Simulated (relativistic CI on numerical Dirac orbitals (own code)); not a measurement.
## Line list: Electric-dipole lines, Rn⁺

Computed by Dirac-Coulomb-Breit CI, orbitals from a KLI potential per configuration, QED by a radiative potential, valence Slater integrals scaled by 0.85, P86 correlation energy added to each configuration (own radial code, finite nucleus).

CI space (outside the closed core [Xe] 4f14 5d10): 6s2.6p5, 6s2.6p4.6d, 6s.6p6, 6s2.6p4.7s, 6s2.6p4.7p, 6s2.6p4.8s, 6s2.6p4.7d, 6s2.6p4.5f, 6s2.6p4.8p, 6s2.6p4.9s, 6s2.6p4.6f, 6s2.6p4.8d, 6s2.6p4.9p, 6s2.6p4.5g, 6s.6p5.6d, 6s2.6p4.7f, 6s2.6p3.6d2, 6s2.6p2.6d3, 6s2.6p2.6d2.7s, 6s2.6p2.6d2.7p, 6s2.6p2.6d2.8s, 6s2.6p2.6d2.7d. Double excitations out of closed p, d and f shells are left out; levels of such configurations are missing from the list, as are those of other unlisted configurations, and high levels can miss mixing partners. These lack a partner that the ground configuration has and come out too high: 6s2.6p4.5f, 6s2.6p4.8p, 6s2.6p4.9s, 6s2.6p4.6f, 6s2.6p4.8d.

| λ vac (Å) | Lower | Upper | A (s⁻¹) | gf | Branching (%) |
| --- | --- | --- | --- | --- | --- |
| 699.31 | 6s2.6p5 2P°_3/2 [1] | 6s2.6p4.6d 2D_3/2 [124] | 8.95e+09 | 2.63e+00 | 87.8 |
| 702.59 | 6s2.6p5 2P°_3/2 [1] | 6s2.6p4.6d 2D_5/2 [122] | 9.25e+09 | 4.11e+00 | 98.1 |
| 735.17 | 6s2.6p5 2P°_3/2 [1] | 6s2.6p4.8d 2D_5/2 [78] | 1.97e+09 | 9.57e-01 | 96.4 |
| 779.31 | 6s2.6p5 2P°_3/2 [1] | 6s2.6p4.6d 2D_5/2 [58] | 2.17e+09 | 1.19e+00 | 97.8 |
| 928.14 | 6s2.6p5 2P°_1/2 [2] | 6s2.6p4.6d 2D_3/2 [105] | 3.32e+09 | 1.72e+00 | 76.0 |
| 947.89 | 6s2.6p5 2P°_3/2 [1] | 6s2.6p4.6d 2D_5/2 [21] | 2.03e+09 | 1.64e+00 | 100.0 |
| 983.53 | 6s2.6p5 2P°_3/2 [1] | 6s2.6p4.6d 2D_5/2 [16] | 2.18e+09 | 1.90e+00 | 100.0 |
| 1010.1 | 6s2.6p5 2P°_3/2 [1] | 6s2.6p4.6d 2D_3/2 [15] | 2.41e+09 | 1.48e+00 | 100.0 |
| 1217.6 | 6s2.6p5 2P°_3/2 [1] | 6s2.6p4.7s 2P_3/2 [4] | 1.02e+09 | 9.03e-01 | 99.7 |
| 4097.2 | 6s2.6p4.7s 2S_1/2 [5] | 6s2.6p4.7p 2P°_3/2 [25] | 1.45e+08 | 1.46e+00 | 75.0 |
| 4148.3 | 6s2.6p4.7p 4D°_5/2 [14] | 6s2.6p4.7d 4F_7/2 [36] | 1.21e+08 | 2.50e+00 | 77.9 |
| 4276.2 | 6s2.6p4.7s 2P_3/2 [4] | 6s2.6p4.7p 2P°_3/2 [22] | 1.16e+08 | 1.28e+00 | 74.9 |
| 4410.4 | 6s2.6p4.7s 4P_5/2 [3] | 6s2.6p4.7p 4D°_7/2 [19] | 1.72e+08 | 4.02e+00 | 87.5 |
| 4446.8 | 6s2.6p4.7s 4P_5/2 [3] | 6s2.6p4.7p 2D°_5/2 [18] | 7.62e+07 | 1.36e+00 | 41.9 |
| 4797.2 | 6s2.6p4.7p 4D°_7/2 [19] | 6s2.6p4.7d 4F_9/2 [38] | 1.63e+08 | 5.61e+00 | 100.0 |
| 5002.2 | 6s2.6p4.7s 2P_3/2 [4] | 6s2.6p4.7p 2D°_5/2 [18] | 8.79e+07 | 1.98e+00 | 48.3 |
| 5010.0 | 6s2.6p4.7s 2P_3/2 [4] | 6s2.6p4.7p 2P°_1/2 [17] | 1.55e+08 | 1.16e+00 | 88.8 |
| 5190.4 | 6s2.6p4.7s 4P_5/2 [3] | 6s2.6p4.7p 4D°_5/2 [14] | 7.24e+07 | 1.75e+00 | 67.2 |
| 5330.4 | 6s2.6p4.7s 4P_5/2 [3] | 6s2.6p4.7p 4P°_3/2 [13] | 8.80e+07 | 1.50e+00 | 77.5 |
| 6798.4 | 6s2.6p4.7d 4F_9/2 [38] | 6s2.6p4.6f 4G°_11/2 [92] | 7.49e+07 | 6.23e+00 | 22.9 |

Terms are leading LS components. Brackets give the number of a level in order of energy, since labels repeat. The list gives strong lines, with weight on those to low levels, without lines whose two gauges differ by over a factor of 2.5, among the lowest 146 of 2666 levels, so that lines to higher ones, which can be the strongest, are missing, and without lines across small gaps between configurations, and without 72 lines that miss the measured interval by over 3.5 %, start from a term whose rates miss tabulated ones by over 60 %, have gauges far apart or, lacking measured levels, span too small a gap for the errors found; lines with a level outside our table were not tested and can miss by more. Levels whose partners in the same complex of configurations lie outside the list can be far off, and so can their lines. Rates are taken at the computed energies, electric ones in the length gauge.

For a near-neutral ion this model can misplace configurations by up to about 10,000 cm⁻¹ (more where the count of f electrons changes) and terms by 10 to 25 % of their spread. Rates follow the energies as ν³ (E1, M1) or ν⁵ (E2), so they and the lifetimes can be off by large factors. The fine structure of a lone outer electron comes out too small, for d and f at times inverted, and misplaced configurations move strength between like terms.

LS names give the leading component of a level, which can be under half, so a name can repeat, a term be missing and a line seem to break the LS rules.

The calculation behind this took 4.5 s of wall time on one thread of Arm Neoverse V1. The host was shared with other jobs, which can slow a run.
